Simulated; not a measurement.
Molecule: C$_{5}$H$_{9}$O, net charge 0, doublet state. It need not be the lowest isomer of its formula. 
Structure (B3LYP-D3(BJ)/def2-TZVP minimum search):
```
C
O 1 1.2318
C 1 1.4403 2 121.28
H 3 1.0850 1 118.29 2 180.00
C 3 1.4779 4 119.06 1 -180.00
H 5 1.0883 3 110.67 4 -180.00
H 5 1.0961 6 109.13 3 -122.33
H 5 1.0961 6 109.13 7 -115.33
C 1 1.5223 2 121.48 3 180.00
H 9 1.0956 1 107.94 2 -123.33
H 9 1.0956 10 105.29 1 115.10
C 9 1.5206 10 110.84 11 119.91
H 12 1.0900 9 110.95 10 62.23
H 12 1.0900 13 107.16 9 -121.25
H 12 1.0909 13 108.53 14 -117.01
```
Charge 0, spin multiplicity 2.

Dipole moments at this geometry, in debye (magnitudes).

| level | program | dipole (D) |
|---|---|---|
| PBE/def2-TZVPD | unnamed code | 2.89 |
| BLYP/def2-TZVPD | unnamed code | 2.91 |
| revPBE/def2-TZVPD | unnamed code | (withheld) |
| B97M-V/def2-TZVPD | unnamed code | 2.89 |
| B3LYP/def2-TZVPD | unnamed code | 2.99 |
| PBE0/def2-TZVPD | unnamed code | 2.97 |
| r2SCANh/def2-TZVPD | unnamed code | 2.94 |
| r2SCAN0/def2-TZVPD | unnamed code | 2.96 |
| HSE06/def2-TZVPD | unnamed code | 2.96 |
| CAM-B3LYP/def2-TZVPD | unnamed code | 3.05 |
| wB97M-V/def2-TZVPD | unnamed code | 3.01 |
| wB97X-V/def2-TZVPD | unnamed code | 3.03 |
| CCSD(T)/aug-cc-pVDZ | unnamed code | (withheld) |

**Question.** What belongs in the gaps?

**Answer.** 
- revPBE/def2-TZVPD, dipole (D): 2.86
- CCSD(T)/aug-cc-pVDZ, dipole (D): 2.85
